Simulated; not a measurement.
Consider the formal exchange of groups at a Te–Al bond: `[CH3][AlH][TeH]` + `[CH3][AlH][CH3]` → `[CH3][AlH][CH2][TeH]` + `[CH3][AlH2]`.

Calculated with an electronic-structure code (gas phase, PBE0-D4/def2-TZVP geometries, no zero-point term in ΔE). CCSD(T)/CBS adds triple-zeta CCSD(T) − MP2 to the extrapolated MP2 energy (def2 sets, frozen cores). This one scheme is used for every species. Functionals use def2-TZVPP. Elements past krypton have def2 core potentials. For Te outer-core shells are correlated without core-valence functions, which leaves a few kJ/mol of doubt a bond. One conformer a species, not always the lowest. Close contacts that the SMILES don't draw, and that count in the energies: Te···Al 2.86 Å in `[CH3][AlH][CH2][TeH]`.

`[CH3][AlH][TeH]`:

Z-matrix (Å, degrees):
```
C
Al 1 1.947
H 1 1.092 2 113.0
H 1 1.095 2 110.5 3 121.1
H 1 1.095 2 110.4 3 -121.1
Te 2 2.533 1 118.5 3 -0.3
H 2 1.584 1 123.8 3 179.7
H 6 1.657 2 91.2 1 179.9
```

`[CH3][AlH][CH3]`:

Z-matrix (Å, degrees):
```
C
Al 1 1.954
H 1 1.092 2 113.4
H 1 1.095 2 111.1 3 121.8
H 1 1.096 2 110.4 3 -120.9
C 2 1.954 1 121.2 3 -176.1
H 2 1.595 1 120.2 3 4.5
H 6 1.096 2 110.5 1 -117.3
H 6 1.093 2 113.4 1 3.7
H 6 1.095 2 111.0 1 125.4
```

`[CH3][AlH][CH2][TeH]`:

Z-matrix (Å, degrees):
```
C
Al 1 1.955
H 1 1.093 2 111.8
H 1 1.093 2 112.4 3 121.5
H 1 1.096 2 110.4 3 -118.7
C 2 1.957 1 120.3 3 -137.0
Te 2 2.864 1 110.6 3 -82.3
H 2 1.589 1 123.9 3 48.2
H 6 1.091 2 118.4 1 -163.6
H 6 1.088 2 124.9 1 -16.0
H 7 1.658 2 88.1 1 -15.5
```

`[CH3][AlH2]`:

```xyz
7

C    -0.423    0.289    0.734
Al    0.527   -0.332   -0.852
H    -0.254    1.349    0.937
H    -1.503    0.165    0.587
H    -0.161   -0.282    1.629
H     0.852    0.667   -2.045
H     0.962   -1.855   -0.990
```

```csv
level,ΔE (kcal/mol),difference from CCSD(T)/CBS
r2SCAN-D4,33.9,1.6
ωB97M-V,33.6,1.3
B2PLYP,34.4,2.1
PBE,33.6,1.3
PBE0,35.0,2.7
SCS-MP2/def2-TZVPP,32.8,0.5
CCSD(T)/def2-TZVPP,32.7,0.4
HF/def2-QZVPP,37.9,5.6
MP2/CBS(def2),32.8,0.5
CCSD/CBS(def2),33.4,1.1
CCSD(T)/CBS,32.3,0
```

Largest T1 diagnostic among the species: 0.011.

From PBE to PBE0 (25 % exact exchange), in def2-TZVPP and without D4, ΔE moves by +1.3 kcal/mol. In def2-TZVPP, CCSD(T) changes the Hartree–Fock value by −5.4 kcal/mol (the triples alone add −1.1 kcal/mol) and MP2 changes it by −5.0 kcal/mol. The D4 term adds −1.8 kcal/mol with B3LYP and −0.9 kcal/mol with PBE0; it sums over pairs of atoms, weighted by their polarisabilities, and B3LYP, whose exchange is more repulsive, gets the larger term.

B3LYP here is the variant with VWN-RPA as its local correlation; programs differ in this.

CCSD(T)/CBS has its own doubt, a few kJ/mol and more with outer-core shells, so smaller differences from it don't rank the levels.

Wall-clock times of runs on species here (7 to 11 atoms): PBE0-D4/def2-TZVPP single point (4 runs), 1.2 to 3.4 s each on 2 to 4 threads; B97M-V/def2-TZVPP single point (3 runs), 4.2 to 11 s each on 2 threads; wB97M-V/def2-TZVPP single point (4 runs), 3.9 to 14 s each on 2 to 4 threads; PBE0-D4/def2-TZVP relaxation (4 runs), 4.3 to 38 s each on 2 to 4 threads; CCSD(T)/def2-TZVPP single point (4 runs), 6 s to 3.5 min each on 2 to 4 threads; CCSD(T)/def2-QZVPP single point, 6.2 min on 2 threads. They ran on Arm Neoverse V1 or Arm Neoverse V2 (where recorded). Some hosts were shared with other jobs. The program was a development build.
